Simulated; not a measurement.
## Molecular dynamics of BF2H3O

Input:

```yaml
crystal:
  periodic: [false, false, false]
  atoms:
    - { symbol: B, position_ang: [0.009703, 0.232602, 0.120161] }
    - { symbol: O, position_ang: [0.010572, -0.097126, 1.612048] }
    - { symbol: H, position_ang: [-0.866069, -0.39056, 1.905024] }
    - { symbol: F, position_ang: [1.128573, -0.145437, -0.504084] }
    - { symbol: F, position_ang: [-1.174025, -0.031301, -0.465586] }
    - { symbol: H, position_ang: [0.087415, 1.600295, 0.369072] }
    - { symbol: H, position_ang: [0.015532, 1.112327, 1.288964] }
basis:
  gaussian: { orbitals: def2-mTZVP }
hamiltonian:
  xc: cam_b3lyp
  dispersion: d4
md:
  timestep: 0.5
  n_steps: 200
  ensemble: nve
  temperature: 100.0
  initial_velocities: maxwell_boltzmann
  seed: 9459
```

Run as:

```bash
$ dft run input.yaml --threads 2 --pin off --max-ram 3072MiB --backend cpu --events-out ev --progress --plain --runs-dir out
```

It starts at the highest image of a converged band. Of that band: Neighbouring images differ by up to 1.7 eV, so the band resolves the path poorly. A vibrational analysis at the climbing image gives one clearly imaginary mode, 1603i cm⁻¹: a first-order saddle point.

Output, in part (step lines, the closing report, with atoms numbered from 0):

```
md step     0: t =     0.00 fs  T =   100.0 K  F+E_penalty+E_count = -8209.06260213 eV  E_kin = 0.064630 eV  conserved = -8208.99797214 eV  (26 SCF iters)
md step     1: t =     0.50 fs  T =    96.2 K  F+E_penalty+E_count = -8209.06007649 eV  E_kin = 0.062148 eV  conserved = -8208.99792848 eV  (31 SCF iters)
md step     2: t =     1.00 fs  T =    85.5 K  F+E_penalty+E_count = -8209.05304445 eV  E_kin = 0.055277 eV  conserved = -8208.99776720 eV  (31 SCF iters)
md step     3: t =     1.50 fs  T =    72.0 K  F+E_penalty+E_count = -8209.04407091 eV  E_kin = 0.046509 eV  conserved = -8208.99756168 eV  (32 SCF iters)
md step     4: t =     2.00 fs  T =    60.3 K  F+E_penalty+E_count = -8209.03636030 eV  E_kin = 0.038941 eV  conserved = -8208.99741902 eV  (32 SCF iters)
md step     5: t =     2.50 fs  T =    53.7 K  F+E_penalty+E_count = -8209.03213176 eV  E_kin = 0.034723 eV  conserved = -8208.99740886 eV  (32 SCF iters)
md step     6: t =     3.00 fs  T =    52.7 K  F+E_penalty+E_count = -8209.03157454 eV  E_kin = 0.034062 eV  conserved = -8208.99751261 eV  (32 SCF iters)
md step     7: t =     3.50 fs  T =    54.9 K  F+E_penalty+E_count = -8209.03311996 eV  E_kin = 0.035478 eV  conserved = -8208.99764233 eV  (32 SCF iters)
[... lines left out ...]
Total energy: -8210.94650140 eV, -301.7467183471 hartree
Atom 0 at    -0.026029    -0.258711     0.322463 Å, force    -0.939701    -2.526481     1.614942 eV/Å
Atom 1 at    -0.054175    -0.987058     1.510306 Å, force     0.133250     1.502156    -0.297339 eV/Å
Atom 2 at    -0.796110    -0.842280     2.136757 Å, force     0.468883    -0.187516    -0.909113 eV/Å
Atom 3 at     1.083025    -0.069922    -0.317373 Å, force     1.078075     0.417654    -0.165492 eV/Å
Atom 4 at    -1.147063    -0.045511    -0.323278 Å, force    -0.740507     0.794215    -0.243004 eV/Å
Atom 5 at     0.835174    10.351677    -2.816821 Å, force     0.149872     0.846425     0.367902 eV/Å
Atom 6 at     0.958995    11.051171    -2.512775 Å, force    -0.149871    -0.846453    -0.367897 eV/Å
Dipole moment:    -0.245340     0.101568     0.329014 e Å
```

The steps, from the saved trajectory:

| time (fs) | T (K) | potential energy less start (eV) | conserved less start (meV/atom) |
| --- | --- | --- | --- |
| 0.0 | 100 | 0.000 | 0.00 |
| 3.0 | 53 | 0.031 | 0.07 |
| 6.0 | 67 | 0.022 | 0.09 |
| 9.0 | 250 | -0.096 | 0.08 |
| 12.0 | 770 | -0.433 | -0.01 |
| 15.0 | 1685 | -1.025 | -0.07 |
| 18.0 | 2588 | -1.608 | -0.02 |
| 21.0 | 3060 | -1.914 | -0.07 |
| 24.0 | 3184 | -1.994 | -0.06 |
| 27.0 | 3274 | -2.052 | -0.16 |
| 30.0 | 3044 | -1.903 | -0.07 |
| 33.0 | 2597 | -1.613 | 0.16 |
| 36.0 | 2454 | -1.521 | 0.04 |
| 39.0 | 2629 | -1.636 | -0.13 |
| 42.0 | 2853 | -1.780 | -0.09 |
| 45.0 | 2962 | -1.849 | 0.09 |
| 48.0 | 3111 | -1.946 | 0.06 |
| 51.0 | 3184 | -1.994 | -0.15 |
| 54.0 | 2938 | -1.835 | -0.12 |
| 57.0 | 2626 | -1.633 | 0.00 |
| 60.0 | 2505 | -1.553 | 0.12 |
| 63.0 | 2607 | -1.620 | 0.12 |
| 66.0 | 2826 | -1.763 | -0.13 |
| 69.0 | 3008 | -1.880 | -0.17 |
| 72.0 | 3242 | -2.031 | -0.07 |
| 75.0 | 3174 | -1.986 | 0.08 |
| 78.0 | 2774 | -1.727 | 0.06 |
| 81.0 | 2554 | -1.587 | -0.12 |
| 84.0 | 2628 | -1.635 | -0.13 |
| 87.0 | 2803 | -1.747 | -0.02 |
| 90.0 | 2875 | -1.792 | 0.13 |
| 93.0 | 2989 | -1.866 | 0.09 |
| 96.0 | 3241 | -2.032 | -0.22 |
| 99.0 | 3149 | -1.972 | -0.24 |

The run went to its last step. The conserved energy stayed within 0.3 meV per atom of its start (net change -0.091 meV per atom), so the integration is sound. The kinetic energy rose, since the run started high on the potential surface and went downhill. It ends in pieces (BF2HO + H2), so much of that is their flight and rotation, not heat. A run of 0.1 ps of so small a system gives no equilibrium averages. The orbitals stay closed-shell, which can raise the energy where a bond breaks towards radicals; this wasn't checked here.

Between its relaxed ends the band would form B1–H6, O2–H7 and break H6–H7. These pairs go: B1–H6 1.39 → 11.10 Å, O2–H7 1.25 → 12.73 Å, H6–H7 1.04 → 0.77 Å. In the last frame they stand as before the step (other bonds may differ from the relaxed reactants and products). It ends as BF2HO + H2. Pairs count as bonded within 1.25 times the sum of covalent radii (0.12 Å more for H–H).

Last frame:

```xyz
7
Properties=species:S:1:pos:R:3
B -0.026 -0.259 0.323
O -0.054 -0.987 1.510
H -0.796 -0.842 2.137
F 1.083 -0.070 -0.317
F -1.147 -0.045 -0.323
H 0.835 10.352 -2.817
H 0.959 11.051 -2.513
```

Time of the run: 6.8 min on 2 threads of Intel(R) Xeon(R) Platinum 8259CL CPU @ 2.50GHz (Skylake/Cascade Lake) (shared host), peak memory 0.22 GiB.
